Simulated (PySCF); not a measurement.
An excited-state job on `[H]/N=C/CCC(=S)[SeH]`.

Computed with TDDFT CAM-B3LYP/def2-SVPD, vertical, gas phase, core orbitals frozen in the response (PySCF 2.14.0, density-fitted response routines). Geometry: GFN2-xTB. A driver script takes a list of jobs; this job's settings line and coordinates (Å) are shown.

Input:
```
{"job": {"kind": "uv", "xc": "CAM-B3LYP", "basis": "def2-SVPD", "nstates": 8, "ntriplets": 3}, "charge": 0, "multiplicity": 1}
N     -2.491317     0.330493    -0.190013
C     -1.841207    -0.656593     0.222702
C     -0.348577    -0.643918     0.238333
C      0.220662     0.706217    -0.214166
C      1.704904     0.644397    -0.286961
S      2.695076     1.181595     0.879578
Se     2.371405    -0.194854    -1.870586
H     -3.503540     0.237476    -0.171879
H     -2.280278    -1.594567     0.593475
H      0.000589    -0.883180     1.246629
H      0.007262    -1.441617    -0.424882
H     -0.088049     1.476938     0.492432
H     -0.207629     0.942521    -1.193688
H      3.760021    -0.105379    -1.482528
```

Output:
```
coarse grid: 56792 points
cycle   1  E = -3010.4671429642  dE =  1.101e-01  |g| = 5.611e-01  |ddm| = 5.586e+00
cycle   2  E = -3010.3816829412  dE =  8.546e-02  |g| = 8.574e-01  |ddm| = 2.220e+00
cycle   3  E = -3010.5559700157  dE = -1.743e-01  |g| = 7.381e-02  |ddm| = 1.385e+00
cycle   4  E = -3010.5569881116  dE = -1.018e-03  |g| = 4.931e-02  |ddm| = 1.859e-01
cycle   5  E = -3010.5576102805  dE = -6.222e-04  |g| = 1.548e-02  |ddm| = 1.106e-01
cycle   6  E = -3010.5576704243  dE = -6.014e-05  |g| = 4.670e-03  |ddm| = 2.939e-02
cycle   7  E = -3010.5576790482  dE = -8.624e-06  |g| = 1.516e-03  |ddm| = 1.373e-02
final grid: 118248 points
cycle   8  E = -3010.5576611133  dE = -9.418e-07  |g| = 1.487e-03  |ddm| = 8.163e-03
cycle   9  E = -3010.5576608740  dE =  2.393e-07  |g| = 2.072e-03  |ddm| = 5.342e-03
cycle  10  E = -3010.5576618465  dE = -9.726e-07  |g| = 2.023e-04  |ddm| = 3.203e-03
cycle  11  E = -3010.5576618710  dE = -2.441e-08  |g| = 1.377e-04  |ddm| = 6.073e-04
cycle  12  E = -3010.5576618840  dE = -1.300e-08  |g| = 4.838e-05  |ddm| = 7.038e-04
cycle  13  E = -3010.5576618847  dE = -7.408e-10  |g| = 1.635e-05  |ddm| = 1.043e-04
converged SCF energy = -3010.5576618847

Static polarisability (au): isotropic 107.223, principal 83.566 116.497 121.606

Singlet excitations
state   eV       nm        f      main configurations
  1   2.5950    477.8   0.00006   H->L 0.99
  2   4.2937    288.8   0.11383   H-1->L 0.91
  3   5.0209    246.9   0.00019   H-1->L+1 0.88
  4   5.3400    232.2   0.06087   H->L+1 0.81
  5   5.3651    231.1   0.00247   H-2->L+3 0.73, H-2->L+2 0.13
  6   5.8576    211.7   0.14416   H-2->L 0.83, H-3->L 0.12
  7   6.0328    205.5   0.01915   H-1->L+2 0.79
  8   6.0891    203.6   0.21019   H->L+2 0.62, H->L+5 0.13, H->L+3 0.09

Triplet excitations (Tamm-Dancoff, eV): 2.1955 2.8255 4.5650
```

The SCF starts on a coarse grid where the log names one; the energy can jump when the final grid takes over, and dE then counts from the start density on the new grid. H and L stand for HOMO and LUMO; the number after each pair is its weight.

Problem. How does the lowest singlet excitation compare with the HOMO–LUMO gap?

Solution. HOMO -7.75 eV and LUMO -1.05 eV give a gap of 6.70 eV; S1 at 2.60 eV lies 4.10 eV below it.

Problem. Which computed singlet has the largest oscillator strength, and what do all of them sum to?

Solution. State 8 at 6.09 eV (204 nm), f = 0.210; the 8 states sum to 0.551.

Main results: HOMO -7.75 eV, LUMO -1.05 eV; lowest singlet 2.60 eV; lowest triplet 2.20 eV (Tamm–Dancoff); mean polarisability 107.2 au.

 Relativistic effects, spin–orbit coupling among them, are left out although an element past zinc is present.

On one thread of an Arm Neoverse N1 (shared host), this took 1.8 min of wall time.

One conformer stands for the species.
Labels such as C1 count atoms from 1, the log's own numbers from 0.
